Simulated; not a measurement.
`COB(N)N` from Hartree–Fock to CCSD(T)

Z-matrix (Å, degrees):
```
C
O 1 1.399
H 1 1.097 2 111.9
H 1 1.091 2 108.2 3 118.9
H 1 1.097 2 111.9 3 -122.2
B 2 1.381 1 120.8 3 61.2
N 6 1.416 2 116.1 1 179.9
N 6 1.420 2 121.8 1 -0.1
H 7 1.003 6 121.0 2 -0.1
H 7 1.002 6 124.4 2 180.0
H 8 1.002 6 123.4 2 0.2
H 8 1.003 6 123.0 2 179.9
```

The species carries charge 0 and has multiplicity 1. The geometry is a stationary point of PBE0-D4/def2-TZVP. It is one conformer, not always the lowest. Frozen core, restricted reference, the Gaussian-basis code of the program. CBS rows extrapolate triple and quadruple zeta; past MP2 they add the triple-zeta difference.

| basis | HF (Eh) | MP2 corr. |
| --- | --- | --- |
| def2-SVP | -250.33333 | -0.74688 |
| def2-TZVPP | -250.62935 | -0.93540 |
| def2-QZVPP | -250.64196 | -1.00338 |

(1) Estimate the CCSD correlation energy and the (T) correction in each basis where they were run (hartree).

Answers

(1) 
```tsv
basis	CCSD corr.	(T)
def2-SVP	-0.79253	-0.02019
def2-TZVPP	-0.96877	-0.03617
CBS(def2)	-1.08709	as TZ
```

Wall times of runs on this molecule (12 atoms): PBE0-D4/def2-SVP single point, 0.75 s; CCSD(T)/def2-SVP single point, 4.4 s; PBE0-D4/def2-TZVP relaxation, 20 s; CCSD(T)/def2-TZVPP single point, 2.3 min. They ran on 4 threads of Arm Neoverse V2. The hosts were shared, so the times are rough. The program was a development build.
